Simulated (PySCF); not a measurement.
Compound: C3H9FSi2.
SMILES: `C[Si]1(F)C[SiH2]C1`

Computed, not measured: PySCF 2.14.0, density-fitted response routines, TDDFT B3LYP/def2-SVPD, vertical, gas phase, core orbitals frozen in the response. Isolated species at its GFN2-xTB geometry, gas phase.

| state | E (eV) | λ (nm) | f | main configurations (H = HOMO, L = LUMO) |
| --- | --- | --- | --- | --- |
| S1 | 6.73 | 184.2 | 0.0068 | H→L (97%) |
| S2 | 6.96 | 178.1 | 0.0029 | H→L+2 (91%) |
| S3 | 7.06 | 175.7 | 0.034 | H→L+1 (90%) |
| S4 | 7.13 | 173.8 | 0.0018 | H-1→L+2 (90%) |
| S5 | 7.23 | 171.6 | 0.031 | H-1→L (69%), H-2→L (27%) |
| S6 | 7.32 | 169.5 | 0.0091 | H-1→L+1 (95%) |
| S7 | 7.43 | 166.9 | 0.027 | H-2→L (48%), H→L+3 (18%), H-2→L+2 (13%) |
| S8 | 7.43 | 166.8 | 0.013 | H-2→L+2 (52%), H-2→L+1 (25%), H-2→L (12%) |

Triplets (Tamm–Dancoff): T1 6.49 eV, H→L (95%); T2 6.65 eV, H-1→L (57%), H-2→L (28%); T3 6.69 eV, H→L+2 (85%), H→L+1 (8%).

The lowest singlet lies at 6.73 eV (184 nm, vacuum ultraviolet) and is weak; its leading configuration is HOMO→LUMO (97%). The most intense listed level is S3 at 7.06 eV (176 nm, f = 0.034), 0.32 eV above S1. S7/S8 lie within about 0.01 eV of each other. Löwdin shares by element: HOMO carbon 49%, silicon 15% or more (atoms not listed hold the other 36%); LUMO silicon 28% or more, carbon 23% or more, hydrogen 10% or more (atoms not listed hold the other 38%). Of the 8 states listed, 4 reach f = 0.01 and none stays under 0.0005. The oscillator strengths of these states sum to 0.125; summed over the whole spectrum of an exact calculation they would give the number of electrons, 64 (Thomas–Reiche–Kuhn). The listed states span 0.70 eV, and the widest gap between neighbours is 0.23 eV (S1 to S2). The window holds the lowest 8 singlets.

On one thread of an Intel Xeon at 2.50 GHz, shared host with 64 logical CPUs at a one-minute load of 52, this took 86 s of wall time (grids of density and orbitals included) and 0.77 GiB of memory at its peak.
